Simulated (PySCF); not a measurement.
**Finite-field polarisability of C²⁺ (carbon, charge +2)**

[He] 2s2, closed-shell 1S. Computed with PySCF 2.14 in aug-cc-pVQZ, with the non-relativistic Hamiltonian (point nucleus). Frozen: 1s2. Energy changes in a uniform field (μhartree):

```tsv
axis	F (au)	HF	MP2	CCSD	CCSD(T)
x	0.0067	-101.171	-95.744	-86.127	-86.127
x	0.0134	-404.684	-382.991	-344.553	-344.553
```

(1) Derive α along x at CCSD(T) from the two fields.

(2) And the mean polarisability at each level?

Results:

(1) With ΔE = −αF²/2 − γF⁴/24, α = −(16 ΔE(F) − ΔE(2F))/(6F²) = 3.837 bohr³.

(2) HF 4.508, MP2 4.266, CCSD 3.837, CCSD(T) 3.837 bohr³.
